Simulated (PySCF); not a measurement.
Isomers of C2H10OSi4, one GFN2-xTB conformer each. Single-point energies are computed at PBE0/pcSseg-1 (PySCF, gas phase, no added dispersion term), electronic only.

```json
{"SMILES": "O=CC[SiH]1[SiH2][SiH2][SiH2]1", "GFN2-xTB relative energy (kJ/mol)": "271.2"}
{"SMILES": "C[Si@H]1[SiH2][Si@H](C=O)[SiH2]1", "GFN2-xTB relative energy (kJ/mol)": "329.8"}
{"SMILES": "C#C[Si@@H](O[SiH3])[SiH2][SiH3]", "GFN2-xTB relative energy (kJ/mol)": "4.8"}
{"SMILES": "C#C[Si]([SiH3])([SiH3])[SiH2]O", "GFN2-xTB relative energy (kJ/mol)": "199.9"}
{"SMILES": "C#C[Si@@H]([SiH3])O[SiH2][SiH3]", "GFN2-xTB relative energy (kJ/mol)": "0.0"}
```

Conformers: `[O:1]=[CH:2][CH2:3][SiH:4]1[SiH2:5][SiH2:6][SiH2:7]1` with O1–C2–C3–Si4 -61°, C2–C3–Si4–Si5 60°, C3–Si4–Si5–Si6 -104°, Si4–Si5–Si6–Si7 -6°, Si5–Si6–Si7–Si4 6°, C3–Si4–Si7–Si6 99°; `[CH3:1][Si@H:2]1[SiH2:3][Si@H:4]([CH:5]=[O:6])[SiH2:7]1` with Si3–Si4–C5–O6 -44°, C1–Si2–Si3–Si4 121°, Si2–Si3–Si4–C5 98°, Si3–Si4–Si7–Si2 5°, C1–Si2–Si7–Si4 -121°; `[CH:1]#[C:2][Si@@H:3]([O:4][SiH3:5])[SiH2:6][SiH3:7]` with C2–Si3–O4–Si5 54°, C2–Si3–Si6–Si7 57°; `[CH:1]#[C:2][Si:3]([SiH3:4])([SiH3:5])[SiH2:6][OH:7]` with C2–Si3–Si6–O7 -54°, Si3–Si6–O7–H 56°; `[CH:1]#[C:2][Si@@H:3]([SiH3:4])[O:5][SiH2:6][SiH3:7]` with C2–Si3–O5–Si6 -52°, Si3–O5–Si6–Si7 64°.

Task: What does PBE0/pcSseg-1 give for the same structures?

Result: 
```
                          SMILES  PBE0/pcSseg-1 E (Eh)  PBE0/pcSseg-1 (kJ/mol)  GFN2-xTB (kJ/mol)  point group
 C#C[Si@@H](O[SiH3])[SiH2][SiH3]           -1314.68893                     0.0                4.8           C1
 C#C[Si@@H]([SiH3])O[SiH2][SiH3]           -1314.68249                    16.9                0.0           C1
   O=CC[SiH]1[SiH2][SiH2][SiH2]1           -1314.68026                    22.8              271.2           C1
C[Si@H]1[SiH2][Si@H](C=O)[SiH2]1           -1314.67949                    24.8              329.8      near Cs
  C#C[Si]([SiH3])([SiH3])[SiH2]O           -1314.66153                    71.9              199.9           C1
```

GFN2-xTB puts C#C[Si@@H]([SiH3])O[SiH2][SiH3] lowest instead; measured from each level's own lowest isomer, the values differ by up to 305.0 kJ/mol (C[Si@H]1[SiH2][Si@H](C=O)[SiH2]1: 329.8 against 24.8). As drawn, the highest has an O–H bond, which the lowest lacks. Neighbours about 10 kJ/mol apart or less (C#C[Si@@H]([SiH3])O[SiH2][SiH3] and O=CC[SiH]1[SiH2][SiH2][SiH2]1; O=CC[SiH]1[SiH2][SiH2][SiH2]1 and C[Si@H]1[SiH2][Si@H](C=O)[SiH2]1) can change places with a better method, another conformer or zero-point energy.

Task: Which frontier levels, dipoles and rotational constants go with these structures?

Result: 
```tsv
SMILES	HOMO (eV, PBE0/pcSseg-1)	LUMO (eV)	dipole (D)	A, B, C (MHz)
C#C[Si@@H](O[SiH3])[SiH2][SiH3]	-7.85	-0.91	0.77	1734, 608.1, 487.0
C#C[Si@@H]([SiH3])O[SiH2][SiH3]	-7.92	-0.99	0.66	1565, 712.3, 548.2
O=CC[SiH]1[SiH2][SiH2][SiH2]1	-7.43	-1.54	2.39	1479, 1094, 991.4
C[Si@H]1[SiH2][Si@H](C=O)[SiH2]1	-6.83	-1.70	2.20	1768, 865.7, 750.1
C#C[Si]([SiH3])([SiH3])[SiH2]O	-7.61	-0.83	1.45	1082, 813.4, 762.2
```

Task: As an exercise, what shares would exp(−E/RT) give at 2000 K from these electronic energies alone (no entropy, no degeneracies)?

Result: RT = 16.629 kJ/mol: C#C[Si@@H](O[SiH3])[SiH2][SiH3] 53.9 %, C#C[Si@@H]([SiH3])O[SiH2][SiH3] 19.5 %, O=CC[SiH]1[SiH2][SiH2][SiH2]1 13.7 %, C[Si@H]1[SiH2][Si@H](C=O)[SiH2]1 12.1 %, C#C[Si]([SiH3])([SiH3])[SiH2]O 0.7 %.

Time and hardware: 5 timed runs behind this (PBE0/pcSseg-1 NMR shielding; inputs of 17 atoms) needed 36 to 63 s of wall time each (median 49 s), on one thread of Arm Neoverse N1 or Arm Neoverse V1. The hosts were shared with other jobs, which can slow a run.
